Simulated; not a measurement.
Results of a calculation; reference values are marked as such.
The einsteinium ion Es+, configuration [Rn] 5f11.25 7s0.75 (fractional occupations, a model configuration). Level of theory: scalar-relativistic Kohn-Sham, SCAN, spin-unpolarised, spherical densities, finite nucleus; meta-GGA in the generalised Kohn-Sham scheme; Fermi nuclear charge, rms radius 5.85 fm (estimated from 0.836 A^(1/3) + 0.57 fm) (a radial shooting solver on a logarithmic mesh with Libxc functionals).

Unscreened Slater integrals over Kohn-Sham orbitals (eV).

| integral | value |
|---|---|
| F0(7s,7s) | 6.8462 |
| F0(7s,5f) | 8.7194 |
| G3(7s,5f) | 0.51370 |
| F0(7s,6p) | 8.4371 |
| G1(7s,6p) | 0.90052 |
| F0(7s,6s) | 8.6517 |
| G0(7s,6s) | 0.33169 |
| F0(5f,5f) | 21.503 |
| F2(5f,5f) | 10.443 |
| F4(5f,5f) | 6.7576 |
| F6(5f,5f) | 4.9419 |
| F0(5f,6p) | 16.855 |
| F2(5f,6p) | 7.2842 |
| G2(5f,6p) | 4.8450 |
| G4(5f,6p) | 3.5262 |
| F0(5f,6s) | 19.852 |
| G3(5f,6s) | 6.1408 |
| F0(6p,6p) | 14.894 |
| F2(6p,6p) | 8.1142 |
| F0(6p,6s) | 16.487 |
| G1(6p,6s) | 9.9983 |
| F0(6s,6s) | 18.989 |

Derived for the open shells (J is the average intra-shell exchange parameter used in DFT+U). 5f: F4/F2 = 0.647, F6/F2 = 0.473, J = (286 F2 + 195 F4 + 250 F6)/6435 = 0.8609 eV.

The calculation behind this took 0.24 s of wall time on one thread (processor not recorded).
